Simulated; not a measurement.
Neutral erbium, configuration [Kr] 4d10 4f12 5s2 5p4 6s2 5f2 (not the ground configuration). All-electron calculation, Dirac Kohn-Sham, exchange-only LDA, spin-unpolarised, spherical densities, point nucleus; open shells fill j = l - 1/2 first. Program: a radial shooting solver on a logarithmic mesh with Libxc functionals.

Normalised radial functions P(r) = r R(r) (large component), r in bohr:

r,4f5/2
0.000883,0.0000
0.001045,0.0000
0.001246,0.0000
0.001473,0.0000
0.001757,0.0000
0.002078,0.0000
0.002478,0.0000
0.002932,0.0000
0.003496,0.0000
0.004168,0.0000
0.004931,0.0000
0.00588,0.0000
0.006956,0.0000
0.008294,0.0000
0.009811,0.0000
0.0117,0.0001
0.01384,0.0002
0.0165,0.0003
0.01968,0.0006
0.02328,0.0010
0.02776,0.0019
0.03284,0.0035
0.03916,0.0062
0.04632,0.0108
0.05523,0.0190
0.06534,0.0318
0.07791,0.0533
0.0929,0.0872
0.1099,0.1354
0.131,0.2076
0.155,0.3013
0.1848,0.4270
0.2187,0.5705
0.2607,0.7352
0.3084,0.8896
0.3678,1.0255
0.4386,1.1118
0.5188,1.1341
0.6186,1.0934
0.7318,1.0033
0.8727,0.8719
1.032,0.7283
1.231,0.5747
1.456,0.4366
1.736,0.3095
2.07,0.2055
2.449,0.1297
2.921,0.0734
3.455,0.0386
4.12,0.0172
4.873,0.0069
5.811,0.0022
6.874,0.0006
8.197,0.0001
9.775,0.0000
11.56,0.0000
13.79,0.0000
16.31,0.0000
19.45,0.0000
23.01,0.0000
27.43,0.0000
32.45,0.0000
38.7,0.0000

4f5/2: eigenvalue -21.216 eV, 0 radial nodes, <r> = 0.784 bohr, 90 % of the charge inside 1.35 bohr.

Run time: the run behind this took 0.19 s on one thread of Arm Neoverse V2. The host was shared with other jobs, which can slow a run.
